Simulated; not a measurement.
Born–Oppenheimer molecular dynamics of ClH5OSi2 (9 atoms, charge 0, multiplicity 1). It goes on from the last frame of an earlier run, with new velocities.

Method: RHF/def2-SVP.

```
ensemble        : NVT, Nosé–Hoover chain
time step       : 0.25 fs
steps asked     : 100
set temperature : 500 K
thermostat      : time constant 20 fs, chain length 5
seed            : 917402
```

First frame:

```xyz
9
Properties=species:S:1:pos:R:3
Si -0.077 0.136 -0.223
O -0.861 -0.025 1.189
Si -1.406 -0.520 2.649
H -2.540 -1.373 2.440
H -0.452 -1.350 3.422
H -1.804 0.658 3.451
Cl 2.003 -0.130 0.271
H -0.258 1.472 -0.846
H -0.419 -0.939 -1.220
```

**Question.** What does the run give?

**Answer.** All steps were run.

- steps done: 100
- time covered: 25 fs
- mean temperature over the second half: 423 K
- spread of the potential energy over the second half: 7.2 meV per atom
- mean potential energy of the second half above the start: 11.9 meV per atom

The conserved energy stayed within 0.027 meV per atom of its start (net change 0.015 meV per atom), so the integration is sound. The mean temperature of the second half is 15 % below the set value. A run of 0.025 ps of so small a system gives no equilibrium averages.

**Question.** What happens to the structure?

**Answer.** The same pairs are bonded in the first frame and the last. Pairs count as bonded within 1.25 times the sum of covalent radii (0.12 Å more for H–H). The details hang on the random start.

**Question.** How do temperature and energy run in time?

**Answer.** 
```
time (fs)  T (K)  potential energy less start (eV)  conserved less start (meV/atom)
        0    500                             0.000                             0.00
     0.75    484                             0.014                             0.00
      1.5    462                             0.034                             0.01
     2.25    443                             0.052                             0.02
        3    434                             0.060                             0.02
     3.75    441                             0.054                             0.02
      4.5    458                             0.040                             0.01
     5.25    472                             0.027                             0.00
        6    475                             0.025                             0.00
     6.75    464                             0.037                             0.00
      7.5    443                             0.056                             0.01
     8.25    424                             0.075                             0.02
        9    417                             0.082                             0.02
     9.75    426                             0.075                             0.02
     10.5    450                             0.055                             0.01
    11.25    480                             0.029                             0.01
       12    508                             0.006                             0.00
    12.75    524                            -0.006                             0.00
     13.5    525                            -0.005                             0.00
    14.25    509                             0.012                             0.00
       15    483                             0.038                             0.01
    15.75    453                             0.067                             0.01
     16.5    428                             0.092                             0.02
    17.25    415                             0.106                             0.02
       18    413                             0.110                             0.01
    18.75    416                             0.110                             0.01
     19.5    415                             0.114                             0.00
    20.25    404                             0.128                             0.00
       21    382                             0.152                             0.01
    21.75    357                             0.177                             0.02
     22.5    342                             0.195                             0.02
    23.25    345                             0.197                             0.03
       24    369                             0.181                             0.02
    24.75    410                             0.151                             0.02
```

Run time: 2.3 min on 1 thread of Arm Neoverse V2 (shared host), peak memory 0.17 GiB.
